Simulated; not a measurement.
Intended: CH4N (SMILES [CH2]N), doublet, at a GFN2-xTB geometry, CCSD/STO-3G.

Input for the program:
Input:
```yaml
crystal:
  periodic: [false, false, false]
  atoms:
    - {symbol: C, position: [0.11969841, 0.72071728, -0.00763830]}
    - {symbol: N, position_ang: [-0.08484190, -0.65766184, 0.00683957]}
    - {symbol: H, position_ang: [-0.51938453, -1.00090422, 0.85240262]}
    - {symbol: H, position_ang: [-0.52837018, -1.01721263, -0.82720202]}
    - {symbol: H, position_ang: [0.46666690, 1.15768540, 0.90941225]}
    - {symbol: H, position_ang: [0.45679066, 1.13976065, -0.93666007]}
basis:
  gaussian:
    orbitals: STO-3G
magnetization: {spin_polarized: true, initial_magnetization: 1}
correlation: {method: ccsd}
```

The log (banner, timings and long lists left out):

```
Error: invalid value for `crystal.atoms`: an atom of a molecule in open space has symbol and position_ang alone
```

Problem. Why isn't this the intended calculation, and what should change?

Solution. position was typed without its unit. The program stops before any SCF cycle: `Error: invalid value for 'crystal.atoms': an atom of a molecule in open space has symbol and position_ang alone`. Mend: position_ang.
```diff
   atoms:
-    - {symbol: C, position: [0.11969841, 0.72071728, -0.00763830]}
+    - {symbol: C, position_ang: [0.11969841, 0.72071728, -0.00763830]}
```
The mended run converges to -93.50725 Eh.
